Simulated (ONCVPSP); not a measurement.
## Pseudopotentials across the periodic table

Generated with ld1.x 7.5 (TM, RRKJ, ultrasoft, PAW), atompaw 4.2 or ONCVPSP 4.0.1. The cutoff is in Ry: for ld1.x and atompaw files where the sum of valence levels is converged to 10 mRy in a Bessel basis, for ONCV files where the hardest occupied wave has 1 mHa per electron of residual kinetic energy. The error is the largest all-electron minus pseudo excitation energy over each file’s own test configurations (ionisations up to +4, promotions, holes and added fractions of an electron), all of which were solved. The labels leave out finer settings (local radius, basis sizes, second energies), which also bear on the numbers. Spin-polarised tests are not counted. The rows are a selection from randomly drawn settings: files with unsolved tests, undetermined cutoffs or missed reference levels are left out.

A true bound ghost makes a file unfit for plane-wave use even where its test errors are small: the radial tests pick states by their node count and pass the ghost by.

| element | potential | cutoff (Ry) | largest error (meV) | bound ghosts |
| --- | --- | --- | --- | --- |
| Cu | ONCV, PBE, fully relativistic, rc 0.75/1.15/1.60 (spd), local smoothed, core correction yes, reference 3s2 3p6 3d10, qcut 9.6/14.1/8.7, projectors 1/1/2 | 443 | +465 | none |
| Br | ONCV, PBE, scalar-relativistic, rc 1.30/1.40/0.60 (spd), local smoothed, core correction yes, reference 3d10 4s2 4p3, qcut 4.7/6/22.2, projectors 1/1/3 | 455 | +6.2 | s, p |
| Sb | ONCV, PBE, scalar-relativistic, rc 1.25/1.60/1.20 (spd), local smoothed, core correction yes, reference 4s2 4p6 4d10 5s1.5 5p3.5, qcut 11.1/7.4/11.1, projectors 2/2/2 | 92 | -12 | none |
| I | ONCV, LDA (Perdew-Wang 92), scalar-relativistic, rc 1.15/1.15/1.05 (spd), local smoothed, core correction no, reference 4s2 4p6 4d10 5s2 5p5, qcut 8.5/9.3/12.1, projectors 2/2/1 | 114 | -13 | none |
| Pt | ONCV, PBE, fully relativistic, rc 1.55/1.55/2.20/1.00 (spdf), local smoothed, core correction yes, reference 4f13 5s2 5p6 5d10 6s1, qcut 9.1/9.7/5.7/15.6, projectors 2/2/2/2 | 239 | +305 | none |
| Pu | ONCV, PBE, scalar-relativistic, rc 2.20/2.75/2.65/1.65 (spdf), local smoothed, core correction yes, reference 5f6 6s2 6p6 7s1 7p1, qcut 5.7/5.7/3.3/11.3, projectors 2/3/2/2 | 91 | +39 | s |
| Cm | ONCV, LDA (Perdew-Zunger), scalar-relativistic, rc 2.30/1.75/4.00/1.35 (spdf), local smoothed, core correction yes, reference 5f7 6s2 6p6 6d1 7s1, qcut 6/4.2/3.5/11.8, projectors 2/2/1/2 | 114 | -90 | s, p, d |

Question: Fill in the row for O: ONCV, LDA (Perdew-Wang 92), scalar-relativistic, rc 0.60/0.95/1.00 (spd), local smoothed, core correction yes, reference 2s2 2p4, qcut 10.1/6.9/9.9, projectors 3/1/3.

Answer: cutoff 537 Ry, largest error +260 meV, bound ghosts: s.

Question: Fill in the row for Pu: ONCV, PBEsol, fully relativistic, rc 2.45/3.40/3.15/1.30 (spdf), local smoothed, core correction yes, reference 5f6 6s2 6p6 7s1.5 7p0.5, qcut 5.2/4.6/3.4/8.9, projectors 2/2/3/3.

Answer: cutoff 267 Ry, largest error +4.0 meV, bound ghosts: s, p3/2, d5/2, p1/2.

Question: Fill in the row for Rh: ONCV, PBE, scalar-relativistic, rc 1.50/1.10/1.30 (spd), local smoothed, core correction yes, reference 4s2 4p6 4d8, qcut 9.9/7.4/6.6, projectors 2/1/2.

Answer: cutoff 185 Ry, largest error +45 meV, bound ghosts: none.

Cost: 10 timed runs behind this needed 3.8 to 22 s of wall time each (median 6.7 s), on one thread (processor not recorded).
